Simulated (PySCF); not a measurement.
Members of one series of related molecules.

All values: PBE0/pcSseg-1 (PySCF) at GFN2-xTB geometries, gas phase, one conformer each.

Task: Rank by the highest Hirshfeld charge on any atom, highest value first.
A. `CO[C@@H](C#N)[SiH2]C=C=O`
B. `CO[C@H](O[SiH3])[SiH2]C=C=O`
C. `C([C@@H](OC)[SiH2]C=C=O)(=S)C`
D. `COC(OC)[SiH2]C=C=O`

Result: B (+0.380 e), A (+0.365 e), C (+0.350 e), D (+0.331 e).

Task: Rank by LUMO energy, lowest first.
A. `COC(OC)[SiH2]C=C=O`
B. `CO[C@@H](C#N)[SiH2]C=C=O`
C. `CO[C@@H]([SiH2]C=C=O)C(C)=S`
D. `CO[C@@H]([SiH2]C=C=O)SC`

Result: C (-2.11 eV), B (-1.19 eV), D (-0.91 eV), A (-0.76 eV).

Task: Rank by HOMO–LUMO gap, highest first.
A. `CO[C@H](O[SiH3])[SiH2]C=C=O`
B. `C(=C=O)[SiH2][C@H](OC)C(=S)C`
C. `CS[C@@H](OC)[SiH2]C=C=O`

Result: A (6.28 eV), C (5.61 eV), B (4.23 eV).

All values together:

```csv
SMILES,change,formula,μ (D),HOMO (eV),LUMO (eV),lowest IAO charge (e),highest IAO charge (e),lowest Hirshfeld charge (e),highest Hirshfeld charge (e)
COC[SiH2]C=C=O,parent,C4H8O2Si,1.70,-6.99,-0.68,-0.682 (C),+0.827 (Si),-0.224 (C),+0.348 (Si)
CO[C@H]([SiH2]C=C=O)C(C)C,H on C replaced by iPr,C7H14O2Si,0.66,-7.06,-0.90,-0.678 (C),+0.776 (Si),-0.218 (C),+0.336 (Si)
CO[C@@H](C#N)[SiH2]C=C=O,H on C replaced by CN,C5H7NO2Si,2.94,-7.46,-1.19,-0.684 (C),+0.851 (Si),-0.222 (C),+0.365 (Si)
CO[C@@H]([SiH2]C=C=O)C(C)=S,H on C replaced by C(S)CH3,C6H10O2SSi,1.61,-6.34,-2.11,-0.686 (C),+0.835 (Si),-0.224 (C),+0.350 (Si)
CO[C@@H]([SiH2]C=C=O)SC,H on C replaced by SCH3,C5H10O2SSi,1.09,-6.51,-0.91,-0.679 (C),+0.814 (Si),-0.223 (C),+0.335 (Si)
CO[C@H](O[SiH3])[SiH2]C=C=O,H on C replaced by OSiH3,C4H10O3Si2,1.30,-7.12,-0.84,-0.682 (C),+0.867 (Si),-0.224 (O/C),+0.380 (Si)
COC(OC)[SiH2]C=C=O,H on C replaced by OCH3,C5H10O3Si,1.38,-7.12,-0.76,-0.689 (C),+0.778 (Si),-0.224 (C),+0.331 (Si)
CC[C@H](OC)[SiH2]C=C=O,H on C replaced by C2H5,C6H12O2Si,1.28,-6.97,-0.78,-0.669 (C),+0.804 (Si),-0.221 (C),+0.338 (Si)
```

Conformers: `[CH3:1][O:2][CH2:3][SiH2:4][CH:5]=[C:6]=[O:7]` with C1–O2–C3–Si4 -179°, O2–C3–Si4–C5 60°, C3–Si4–C5–C6 -11°; `[CH3:1][O:2][C@H:3]([SiH2:4][CH:5]=[C:6]=[O:7])[CH:8]([CH3:9])[CH3:10]` with C1–O2–C3–Si4 -94°, O2–C3–Si4–C5 152°, C3–Si4–C5–C6 -9°, O2–C3–C8–C9 -62°; `[CH3:1][O:2][C@@H:3]([C:4]#[N:5])[SiH2:6][CH:7]=[C:8]=[O:9]` with C1–O2–C3–C4 71°, O2–C3–Si6–C7 62°, C3–Si6–C7–C8 -13°; `[CH3:1][O:2][C@@H:3]([SiH2:4][CH:5]=[C:6]=[O:7])[C:8]([CH3:9])=[S:10]` with C1–O2–C3–Si4 160°, O2–C3–Si4–C5 -55°, C3–Si4–C5–C6 23°, O2–C3–C8–C9 -24°; `[CH3:1][O:2][C@@H:3]([SiH2:4][CH:5]=[C:6]=[O:7])[S:8][CH3:9]` with C1–O2–C3–Si4 162°, O2–C3–Si4–C5 -67°, C3–Si4–C5–C6 8°, O2–C3–S8–C9 -57°; `[CH3:1][O:2][C@H:3]([O:4][SiH3:5])[SiH2:6][CH:7]=[C:8]=[O:9]` with C1–O2–C3–O4 -70°, O2–C3–O4–Si5 149°, O2–C3–Si6–C7 -65°, C3–Si6–C7–C8 11°; `[CH3:1][O:2][CH:3]([O:4][CH3:5])[SiH2:6][CH:7]=[C:8]=[O:9]` with C1–O2–C3–O4 -63°, O2–C3–O4–C5 -67°, O2–C3–Si6–C7 43°, C3–Si6–C7–C8 -5°; `[CH3:1][CH2:2][C@H:3]([O:4][CH3:5])[SiH2:6][CH:7]=[C:8]=[O:9]` with C1–C2–C3–O4 60°, C2–C3–O4–C5 80°, C2–C3–Si6–C7 -162°, C3–Si6–C7–C8 -7°.

Task: Give the shifts from the parent, `COC[SiH2]C=C=O`.

Result: 
```csv
SMILES,change in μ (D),change in HOMO (eV),change in LUMO (eV)
CO[C@H]([SiH2]C=C=O)C(C)C,-1.04,-0.07,-0.22
CO[C@@H](C#N)[SiH2]C=C=O,+1.24,-0.47,-0.51
CO[C@@H]([SiH2]C=C=O)C(C)=S,-0.09,+0.65,-1.43
CO[C@@H]([SiH2]C=C=O)SC,-0.61,+0.48,-0.23
CO[C@H](O[SiH3])[SiH2]C=C=O,-0.40,-0.13,-0.16
COC(OC)[SiH2]C=C=O,-0.32,-0.13,-0.08
CC[C@H](OC)[SiH2]C=C=O,-0.42,+0.02,-0.10
```

Time and hardware: 8 timed runs behind this (PBE0/pcSseg-1 NMR shielding; inputs of 15 to 24 atoms) took 37 s to 1.9 min of wall time each (median 91 s), on one thread of Arm Neoverse N1. The hosts were shared with other jobs, which can slow a run.
